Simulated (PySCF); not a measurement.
C₇H₁₄O₂ (SMILES CC(C)OC(=O)C(C)C), singlet, geometry from GFN2-xTB.

Here is a job for PySCF.
```python
from pyscf import gto, scf, dft

mol = gto.Mole()
mol.atom = '''
    C    -2.323065    1.070325    0.642516
    C    -1.874877   -0.272968    0.076691
    C    -2.813503   -0.785062   -1.005753
    O    -0.574226   -0.133431   -0.521581
    C     0.489314   -0.229746    0.276709
    O     0.432895   -0.453883    1.457639
    C     1.769851    0.014074   -0.503137
    C     2.876281   -0.905930    0.002221
    C     2.145395    1.486884   -0.313455
    H    -3.310612    0.974197    1.084484
    H    -1.626552    1.400503    1.409494
    H    -2.357609    1.815345   -0.149372
    H    -1.790149   -1.002561    0.892681
    H    -3.806261   -0.935006   -0.591537
    H    -2.870584   -0.063826   -1.816973
    H    -2.450128   -1.728511   -1.404580
    H     1.564535   -0.173027   -1.560626
    H     2.631959   -1.946346   -0.198897
    H     2.992425   -0.782735    1.076112
    H     3.817839   -0.667437   -0.486225
    H     1.353740    2.134857   -0.683130
    H     3.060504    1.711099   -0.856537
    H     2.305171    1.696499    0.741891
'''
mol.basis = 'sto-3g'
mol.charge = 0
mol.spin = 0
mol.verbose = 4
mol.build()

mf = dft.RKS(mol)
mf.xc = 'b3lyp'
mf.kernel()
```

Problem. Estimate the number of basis functions that B3LYP/STO-3G (PySCF) returns for this input.

Solution. 59

Problem. Give the Mulliken (on the basis functions themselves) charges in atom order at the level B3LYP/STO-3G.

Solution. C1 -0.24, C2 0.05, C3 -0.23, O4 -0.20, C5 0.24, O6 -0.25, C7 -0.07, C8 -0.23, C9 -0.23, H10 0.08, H11 0.09, H12 0.08, H13 0.09, H14 0.08, H15 0.09, H16 0.09, H17 0.08, H18 0.08, H19 0.09, H20 0.08, H21 0.08, H22 0.08, H23 0.08

Problem. What is the computed dipole moment (B3LYP/STO-3G)?

Solution. 1.35 D
